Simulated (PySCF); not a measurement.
Identify the unknown among the candidates.

All candidates are C4H14OSi3.

* Dipole: 3.08 D [PBE0/pcSseg-1]
* NMR, other nuclei: isotropic shieldings of nuclei other than C and H, by class: -536 (1 O), 406 (1 Si), 463 (2 Si) ppm [GIAO PBE0/pcSseg-1]
* 13C NMR: chemical shifts (computed TMS as zero) by class: 251.2 (1 C), 41.1 (1 C), 12.2 (1 C), 11.6 (1 C) ppm [GIAO PBE0/pcSseg-1]
* Rotational structure: rotational constants A, B, C: 1.024, 0.868, 0.792 GHz [GFN2-xTB]
* 1H NMR: chemical shifts (computed TMS as zero) by class: 3.49 (6 H), 2.46 (3 H), 1.28 (2 H), 1.15 (3 H) ppm [GIAO PBE0/pcSseg-1]

Gas-phase values; electronic properties from PySCF, density fitting. Levels stand in brackets. One conformer (not necessarily the lowest) at the GFN2-xTB geometry, without solvent, vibrations or thermal averaging. GFN2-xTB frequencies show an imaginary mode (40i cm⁻¹), so this geometry is no minimum at that level. NMR classes are plain means over equivalent atoms (diastereotopic ones count apart unless rotation or inversion swaps them), as if these changed places fast.

Question: Which candidate is it?
A. `C=C[SiH2][C@@H]([SiH3])[SiH2]OC`
B. `CC[Si]([SiH3])([SiH3])C(C)=O`
C. `C=C[SiH2]O[SiH2][SiH](C)C`
D. `[SiH3][SiH2]O[SiH2]CC1CC1`

Answer: B. It is `CC[Si]([SiH3])([SiH3])C(C)=O`. Numbering: `[CH3:1][CH2:2][Si:3]([SiH3:4])([SiH3:5])[C:6]([CH3:7])=[O:8]`. Its formula, C4H14OSi3, gives 1 degree of unsaturation: 0 rings and 1 π bond in the structure found. 4 carbons fall into 4 classes; from least to most shielded: carbonyl carbon [C6] (251.2 ppm), methyl carbon next to a carbonyl [C7] (41.1 ppm), methyl carbon [C1] (12.2 ppm), sp3 carbon bound to silicon [C2] (11.6 ppm). Hydrogen classes from least to most shielded: 6 H on 2 SiH3 silicons, Si4/Si5 (3.49 ppm), 3 H on a methyl carbon next to a carbonyl, C7 (2.46 ppm), 2 H on an sp3 carbon bound to silicon, C2 (1.28 ppm), 3 H on a methyl carbon, C1 (1.15 ppm, a mean of values up to 0.7 ppm apart in this geometry). The other shieldings belong to: -536 ppm, carbonyl oxygen [O8]; 406 ppm, four-coordinate silicon [Si3]; 463 ppm, SiH3 silicon [Si4/Si5]. The optimised geometry has point group C1 and is an asymmetric top.

The others, at the same levels:
- `C=C[SiH2]O[SiH2][SiH](C)C` fails: it has 3 carbon classes against 4; its computed 13C shifts are 146.9 (1 C), 141.6 (1 C), -5.3 (2 C) ppm, 1H shifts are 6.61 (1 H), 6.44 (1 H), 6.08 (1 H), 5.63 (2 H), 5.26 (2 H), 4.50 (1 H), 0.17 (6 H) ppm and rotational constant A is 1.667 GHz (against 1.024 GHz).
- `C=C[SiH2][C@@H]([SiH3])[SiH2]OC` fails: its computed 13C shifts are 143.2 (1 C), 142.2 (1 C), 54.2 (1 C), -11.7 (1 C) ppm, 1H shifts are 6.46 (1 H), 6.37 (1 H), 6.15 (1 H), 5.10 (1 H), 5.10 (1 H), 4.76 (1 H), 4.38 (1 H), 4.09 (3 H), 3.76 (3 H), -1.37 (1 H) ppm and rotational constant A is 1.802 GHz (against 1.024 GHz).
- `[SiH3][SiH2]O[SiH2]CC1CC1` fails: it has 3 carbon classes against 4; its computed 13C shifts are 25.1 (1 C), 7.8 (2 C), 5.4 (1 C) ppm, 1H shifts are 5.68 (2 H), 5.08 (2 H), 3.37 (3 H), 0.89 (2 H), 0.44 (2 H), 0.43 (1 H), -0.06 (2 H) ppm and rotational constant A is 2.498 GHz (against 1.024 GHz).

Each candidate is one conformer, not necessarily the lowest. Dipoles, sizes and rotational constants follow the conformer. The torsions of the flexible species, by atom-mapped SMILES:
- `[CH3:1][CH2:2][Si:3]([SiH3:4])([SiH3:5])[C:6]([CH3:7])=[O:8]`: C1–C2–Si3–Si4 -62°, C2–Si3–C6–C7 -16°
- `[CH2:1]=[CH:2][SiH2:3][O:4][SiH2:5][SiH:6]([CH3:7])[CH3:8]`: C1–C2–Si3–O4 -150°, C2–Si3–O4–Si5 43°, Si3–O4–Si5–Si6 -44°, O4–Si5–Si6–C7 67°
- `[CH2:1]=[CH:2][SiH2:3][C@@H:4]([SiH3:5])[SiH2:6][O:7][CH3:8]`: C1–C2–Si3–C4 -109°, C2–Si3–C4–Si5 66°, Si3–C4–Si6–O7 -57°, C4–Si6–O7–C8 180°
- `[SiH3:1][SiH2:2][O:3][SiH2:4][CH2:5][CH:6]1[CH2:7][CH2:8]1`: Si1–Si2–O3–Si4 172°, Si2–O3–Si4–C5 175°, O3–Si4–C5–C6 -179°, Si4–C5–C6–C7 -152°

Run times: 4 timed runs behind this (PBE0/pcSseg-1 NMR shielding; inputs of 22 atoms) needed 50 s to 1.9 min of wall time each, on one thread of various Arm Neoverse and Intel Xeon processors. The hosts were shared with other jobs.
